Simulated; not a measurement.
Q: Species: neutral francium. Configuration: [Rn] 6f1 (not the ground configuration). All-electron calculation, scalar-relativistic Kohn-Sham, PBE, spin-unpolarised, spherical densities, point nucleus. Program: a radial shooting solver on a logarithmic mesh with Libxc functionals. Some entries of the table are withheld. Estimate them.

| orbital | occ. | eigenvalue (eV) | <r> (bohr) | r(max) (bohr) |
|---|---|---|---|---|
| 1s | 2 | -101424.4 | 0.01479 | 0.008941 |
| 2s | 2 | (1) | 0.06218 | 0.05249 |
| 2p | 6 | -15679.52 | 0.05719 | 0.04426 |
| 3s | 2 | -4580.649 | (2) | 0.1482 |
| 3p | 6 | -3769.961 | 0.1635 | (3) |
| 3d | 10 | -3007.845 | 0.1484 | 0.1221 |
| 4s | 2 | -1111.370 | 0.3501 | 0.3315 |
| 4p | 6 | -846.1572 | 0.3751 | 0.3519 |
| 4d | 10 | (4) | 0.3914 | 0.3561 |
| 4f | 14 | -248.2684 | 0.3972 | 0.3143 |
| 5s | 2 | -225.8763 | 0.7497 | 0.7037 |
| 5p | 6 | (5) | 0.8475 | 0.7826 |
| 5d | 10 | -61.7018 | 1.034 | 0.9070 |
| 6s | 2 | -32.5185 | 1.760 | 1.579 |
| 6p | 6 | -16.1946 | 2.237 | 1.935 |
| 6f | 1 | (6) | 28.86 | 32.35 |

A: 
(1) 2s eigenvalue (eV): -18557.43
(2) 3s <r> (bohr): 0.1604
(3) 3p r(max) (bohr): 0.1497
(4) 4d eigenvalue (eV): -559.4654
(5) 5p eigenvalue (eV): -147.6320
(6) 6f eigenvalue (eV): -0.3658

Time and hardware: the run behind this took 0.31 s on one thread (processor not recorded).
